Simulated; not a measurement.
All-electron atom: Hs+ in [Rn] 5f14 6d(up 3, down 3) 7s(up 1, down 0) (spins set by hand, not the high-spin state).

All-electron calculation, scalar-relativistic Kohn-Sham, SCAN, spin-polarised, spherical densities, finite nucleus; meta-GGA in the generalised Kohn-Sham scheme; Fermi nuclear charge, rms radius 5.97 fm (estimated from 0.836 A^(1/3) + 0.57 fm). Program: a radial shooting solver on a logarithmic mesh with Libxc functionals.

Energy parts (hartree):
| part | energy |
|---|---|
| total | -42531.0840 |
| kinetic | 54628.6299 |
| electron-nucleus | -111827.9723 |
| Hartree | 15305.5301 |
| exchange-correlation | -637.2717 |

Orbitals (lengths in bohr, moments of r in powers of bohr; <r^-3> diverges for s and p1/2; r(90%) holds 90 % of the orbital's charge):
orbital  occ.  eigenvalue (hartree)  r(90%)      <r^2>       <r^4>  <r^-3>
1s up       1             -6405.487  0.0199  0.0001598   7.846e-08       -
1s down     1             -6405.486  0.0199  0.0001598   7.846e-08       -
2s up       1             -1282.684  0.0696   0.002332   9.783e-06       -
2s down     1             -1282.683  0.0696   0.002332   9.783e-06       -
2p up       3             -988.1495  0.0717   0.002340  0.00001108   97520
2p down     3             -988.1491  0.0717   0.002340  0.00001108   97520
3s up       1             -340.9428   0.169    0.01509   0.0003460       -
3s down     1             -340.9427   0.169    0.01509   0.0003460       -
3p up       3             -261.7130   0.185    0.01763   0.0004872   25280
3p down     3             -261.7129   0.185    0.01763   0.0004872   25280
3d up       5             -209.6262   0.175    0.01499   0.0003900    2335
3d down     5             -209.6259   0.175    0.01499   0.0003900    2335
4s up       1             -95.71824   0.350    0.06766    0.006516       -
4s down     1             -95.71801   0.350    0.06766    0.006516       -
4p up       3             -69.99545   0.391    0.08378     0.01015    7218
4p down     3             -69.99516   0.391    0.08378     0.01015    7218
4d up       5             -50.06359   0.413    0.09050     0.01240   626.4
4d down     5             -50.06309   0.413    0.09050     0.01240   626.4
4f up       7             -31.03929   0.408    0.08295     0.01166   146.3
4f down     7             -31.03868   0.408    0.08295     0.01166   146.3
5s up       1             -23.96906   0.686     0.2665     0.09840       -
5s down     1             -23.97061   0.686     0.2665     0.09840       -
5p up       3             -15.55418   0.791     0.3511      0.1734    1979
5p down     3             -15.55574   0.791     0.3511      0.1734    1979
5d up       5              -8.42166   0.916     0.4572      0.3082   150.3
5d down     5              -8.42204   0.916     0.4572      0.3081   150.3
5f up       7              -1.88758    1.22     0.7546       1.015   23.48
5f down     7              -1.88631    1.22     0.7536       1.011   23.49
6s up       1              -4.11198    1.46      1.184       1.991       -
6s down     1              -4.11118    1.45      1.184       1.992       -
6p up       3              -2.03397    1.87      1.904       5.383   337.9
6p down     3              -2.03170    1.87      1.900       5.345   338.5
6d up       3              -0.49525    3.06      4.649       37.86   12.42
6d down     3              -0.47845    3.00      4.502       35.61   12.92
7s up       1              -0.57617    3.80      7.764       89.48       -

The highest occupied level is 6d down at -13.019 eV. Summed over all electrons, <r^2> = 69.78 bohr^2, which gives a Langevin (diamagnetic) susceptibility term of -55.3 x 10^-6 cm^3/mol. The spin density at the nucleus is 1124 e/bohr^3 (1s 4, 2s 2, 3s 2, 4s 1, 5s 6, 6s 0, 7s 1109). Spin moment in Bohr magnetons: 1.

Empty levels of this run are not shown, since the potential may be unsettled where no density lies.

Timing: the run behind this took 0.43 s on one thread (processor not recorded).
